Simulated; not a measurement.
Total energies of C9H16, a cluster cut from hexagonal diamond from the program at PBE-D4/def2-TZVP, gas phase (1 Eh = 27.2114 eV = 2625.5 kJ/mol). The reference geometry is relaxed at PBE-D4/def2-SVP.

| atom | x (Å) | y (Å) | z (Å) |
| --- | --- | --- | --- |
| C1 | 0.372 | 0.881 | 1.154 |
| C2 | 1.003 | 0.935 | -0.252 |
| C3 | 1.299 | -1.545 | 0.407 |
| C4 | 1.601 | -0.457 | -0.635 |
| C5 | -0.073 | 1.404 | -1.254 |
| C6 | -0.755 | -0.170 | 1.160 |
| C7 | -0.186 | -1.581 | 0.801 |
| C8 | -1.854 | 0.283 | 0.177 |
| C9 | -1.311 | 0.497 | -1.244 |
| H10 | 1.138 | 0.645 | 1.922 |
| H11 | -0.039 | 1.878 | 1.423 |
| H12 | 1.820 | 1.688 | -0.250 |
| H13 | 1.915 | -1.365 | 1.315 |
| H14 | 1.617 | -2.538 | 0.025 |
| H15 | 2.699 | -0.376 | -0.773 |
| H16 | 1.202 | -0.777 | -1.622 |
| H17 | -0.374 | 2.443 | -0.991 |
| H18 | 0.356 | 1.455 | -2.279 |
| H19 | -1.201 | -0.213 | 2.176 |
| H20 | -0.322 | -2.277 | 1.654 |
| H21 | -0.774 | -2.020 | -0.036 |
| H22 | -2.294 | 1.236 | 0.551 |
| H23 | -2.683 | -0.457 | 0.163 |
| H24 | -1.053 | -0.488 | -1.693 |
| H25 | -2.103 | 0.919 | -1.899 |

```csv
state,geometry,energy (Eh)
charge 0 singlet,reference,-352.24981
charge 1 doublet,reference,-351.91532
charge 1 doublet,relaxed at PBE-D4/def2-SVP,-351.92641
charge -1 doublet,reference,-352.18658
charge -1 doublet,relaxed at PBE-D4/def2-SVP,-352.18696
free C atom (triplet),–,-37.79597
free H atom (doublet),–,-0.49962
```

Q: Work out the vertical ionisation energy to the doublet.

A: E(charge 1 doublet) − E(charge 0 singlet) = -351.91532 − (-352.24981) = 0.33449 Eh = 9.10 eV. For comparison, −ε of the highest occupied level is 6.53 eV at this level, 2.57 eV less.

Q: Work out the vertical electron affinity, to the doublet.

A: E(charge 0 singlet) − E(charge -1 doublet) = -352.24981 − (-352.18658) = -0.06323 Eh = -1.72 eV; negative, so the extra electron isn't bound. The basis lacks diffuse functions, which makes affinities too small.

Q: Give the fundamental gap IE − EA, the Mulliken electronegativity (IE + EA)/2 and the hardness (IE − EA)/2.

A: From the values in Eh: IE − EA = 0.33449 − (-0.06323) = 0.39772 Eh = 10.82 eV; (IE + EA)/2 = 3.69 eV; (IE − EA)/2 = 5.41 eV. The HOMO–LUMO gap of the same run is 6.65 eV, 4.17 eV smaller than the fundamental gap.

Q: How much does the charge 1 doublet relax, and what is the adiabatic ionisation energy?

A: Relaxation: -351.91532 − (-351.92641) = 0.01109 Eh = 0.30 eV. Adiabatic ionisation energy: 0.32340 Eh = 8.80 eV, without zero-point energy. 

Q: How much does the charge -1 doublet relax, and what is the adiabatic electron affinity?

A: Relaxation: -352.18658 − (-352.18696) = 0.00038 Eh = 0.01 eV. Adiabatic electron affinity: -0.06285 Eh = -1.71 eV, without zero-point energy. 

Q: What is the binding energy per atom against free atoms?

A: Atoms: 9 × (-37.79597) + 16 × (-0.49962) = -348.15765 Eh. Binding: -348.15765 − (-352.24981) = 4.09216 Eh = 111.35 eV, or 4.45 eV for each of 25 atoms (no zero-point energy, no counterpoise term).

At PBE-D4/def2-TZVP the gap within one spin of the charge 1 doublet nearly closes, so an electron or hole may be smeared out by delocalisation error. At PBE-D4/def2-TZVP the highest occupied level of the charge -1 doublet lies above zero (up to 3.44 eV). By energy differences it is unbound by 1.72 eV (vertical, to the charge 0 singlet, at PBE-D4/def2-TZVP) and held by the finite basis. At PBE-D4/def2-TZVP the highest occupied level of the relaxed charge -1 doublet lies above zero (up to 3.31 eV). By energy differences, losing it releases 1.71 eV (each at its own geometry, to the charge 0 singlet, at PBE-D4/def2-TZVP).

Run times: 5 timed runs behind this (PBE-D4/def2-TZVP single point; inputs of 25 atoms) needed 3.8 to 6.5 s of wall time each (median 5.5 s), on one NVIDIA H100 GPU, with 2 threads of AMD EPYC 7R13. Launch command: `dft run in.yaml --threads 2 --pin off --events-out ev --progress --plain --max-ram 22528MiB --backend cuda --devices 0, --max-vram 18GiB`. The hosts and some GPUs were shared, so the times are rough. The program was a development build.
